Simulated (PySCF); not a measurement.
C$_{4}$H$_{8}$NO, doublet, at a GFN2-xTB geometry; CASSCF(7,5)/STO-3G in PySCF.

This input is right and runs as meant.

PySCF was given this input:
```python
from pyscf import gto, scf, mcscf
import numpy

mol = gto.M(
    atom='''
C     1.661459   -0.800873    0.236157
N     0.642068    0.083152    0.108631
C     0.921150    1.495839    0.216738
C    -0.641903   -0.378943   -0.121688
C    -1.715224    0.673570   -0.250577
O    -0.870366   -1.575634   -0.211966
H     1.432198   -1.842245    0.152619
H     2.653635   -0.444373    0.414108
H     0.365959    1.940778    1.044649
H     0.651662    2.018091   -0.703193
H     1.984271    1.638898    0.396844
H    -1.798889    1.265376    0.659214
H    -2.659556    0.166385   -0.427372
H    -1.513724    1.342544   -1.085338
''',
    basis='sto-3g',
    charge=0,
    spin=1,
    verbose=3,
)

mf = scf.ROHF(mol)
mf.kernel()
mc = mcscf.CASSCF(mf, 5, 7)
mc.fix_spin_(ss=0.75)
mc.kernel()
occ = numpy.linalg.eigvalsh(mc.fcisolver.make_rdm1(mc.ci, mc.ncas, mc.nelecas))[::-1]
ss = mc.fcisolver.spin_square(mc.ci, mc.ncas, mc.nelecas)[0]
print('natural occupations', occ.round(4), ' <S^2>', round(ss, 4))
```

It converges to -281.83583 Eh.

Edit:
```diff
 mf.kernel()
-mc = mcscf.CASSCF(mf, 5, 7)
+mc = mcscf.CASSCF(mf, 39, 7)
 mc.fix_spin_(ss=0.75)
```

### Question
Predict the outcome of the edited job.

### Answer
The active space reaches past the basis. The run stops with an error: `AssertionError`.

Edit:
```diff
 mc.fix_spin_(ss=0.75)
+mc.max_cycle_macro = 1
 mc.kernel()
```

### Question
What happens when this is run?

### Answer
max_cycle_macro is too small. The run doesn't converge: `natural occupations [1.9993 1.9971 1.8947 1.0024 0.1066]  <S^2> 0.75`.

Edit:
```diff
 mf.kernel()
-mc = mcscf.CASSCF(mf, 5, 7)
+mc = mcscf.CASSCF(mf, 5, 8)
 mc.fix_spin_(ss=0.75)
```

### Question
What does the program do after this edit?

### Answer
The active electrons leave an odd number for the core. The run stops with an error: `AssertionError`.
